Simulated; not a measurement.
Values are calculated unless marked as measured or tabulated.
Valence configurations of Po IV. Level of theory: non-relativistic Kohn-Sham, PBEsol, spin-polarised, spherical densities, point nucleus; open shells are filled with parallel spins first (spin-orbit coupling, left out, can overturn this in heavy ions); relativity is left out, which matters for an element this heavy (a radial shooting solver on a logarithmic mesh with Libxc functionals). Energies are relative to [Hg] 6p1; eigenvalues in eV for spin up.

valence	E (eV)	moment (Bohr magnetons)	e(4f)	e(5d)	e(6p)	e(6s)
[Hg] 6p1	0.000	1	-224.43	-65.912	-30.039	-39.040
[Xe] 4f14 5d9 6s2 6p2	37.092	3	-231.97	-71.835	-32.265	-41.760
[Xe] 4f14 5d10 6p3	16.293	3	-226.50	-67.944	-31.719	-
[Xe] 4f14 5d8 6s2 6p3	76.963	5	-239.49	-77.655	-34.283	-44.266
[Xe] 4f13 5d9 6s2 6p3	246.49	5	-255.69	-79.788	-34.538	-44.596
[Xe] 4f13.5 5d9 6s2 6p2.5	139.30	4	-243.76	-75.793	-33.417	-43.193
[Xe] 4f14 5d8 6s1.5 6p3.5	81.931	5	-240.02	-78.143	-34.518	-44.556
[Xe] 4f11 5d9 6s2 6p5	731.50	5	-305.08	-96.178	-37.865	-49.044
[Xe] 4f13 5d10 6s1 6p3	211.10	5	-248.92	-74.819	-33.482	-43.160
[Xe] 4f12 5d9 6s1 6p5	489.28	5	-281.13	-88.858	-36.680	-47.408

NIST lists [Hg] 6p1 as the ground configuration; this level of theory agrees among the configurations tried. The energies are those of spherical high-spin densities, not of single terms. Relativity is left out, which favours d and f over s occupation in heavy atoms.

Run times: 10 timed runs behind this took 0.3 to 0.33 s of wall time each (median 0.33 s), on one thread of Arm Neoverse N1. The hosts were shared with other jobs.
